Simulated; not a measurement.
Basis sets compared for trans-[Mn(H2O)2(ox)2]- (C4H4MnO10⁻). The state is a quintet with charge -1. Geometry PBE-D4/def2-SVP. The program on 2 threads of AMD EPYC 7R13 on a shared host and a share (18 GiB) of an NVIDIA H100 80GB HBM3; times are rough, and most runs start from earlier orbitals.

| atom | x (Å) | y (Å) | z (Å) |
| --- | --- | --- | --- |
| C1 | -2.198 | -1.248 | 1.148 |
| C2 | -1.910 | -2.006 | -0.197 |
| C3 | 2.196 | 1.231 | -1.139 |
| C4 | 1.908 | 1.991 | 0.206 |
| Mn5 | -0.015 | 0.007 | -0.007 |
| O6 | 1.247 | -1.659 | 1.164 |
| O7 | -1.243 | 1.699 | -1.185 |
| O8 | -1.280 | -0.321 | 1.401 |
| O9 | -3.141 | -1.522 | 1.868 |
| O10 | -2.608 | -2.920 | -0.599 |
| O11 | -0.815 | -1.554 | -0.799 |
| O12 | 1.259 | 0.328 | -1.410 |
| O13 | 3.158 | 1.481 | -1.842 |
| O14 | 2.621 | 2.886 | 0.621 |
| O15 | 0.793 | 1.563 | 0.790 |
| H16 | 0.833 | -2.283 | 0.528 |
| H17 | 0.559 | -1.577 | 1.859 |
| H18 | -0.545 | 1.599 | -1.868 |
| H19 | -0.819 | 2.306 | -0.540 |

Single mean-field runs in def2-TZVP are fitted with def2-universal-jkfit. Another isomer (quintet) lies 0.39 eV lower at PBE0-D4/def2-TZVP; other spin states weren't run for this one.

| level | functions | energy (Eh) | HOMO (eV) | LUMO (eV) | wall time |
| --- | --- | --- | --- | --- | --- |
| PBE-D4/def2-SVP | 247 | -2056.4315 | -2.02 | 0.00 | 2.6 s |
| PBE0-D4/def2-SVP | 247 | -2056.3967 | -4.03 | 0.13 | 3.3 s |

Problem. Estimate the rows for PBE-D4/def2-TZVP (with forces), PBE0-D4/def2-TZVP.

Solution. 
```
                         level  functions  energy (Eh)  HOMO (eV)  LUMO (eV)  wall time
PBE-D4/def2-TZVP (with forces)        503   -2057.6587      -2.39      -0.32        7 s
             PBE0-D4/def2-TZVP        503   -2057.6160      -4.31       0.06      7.5 s
```
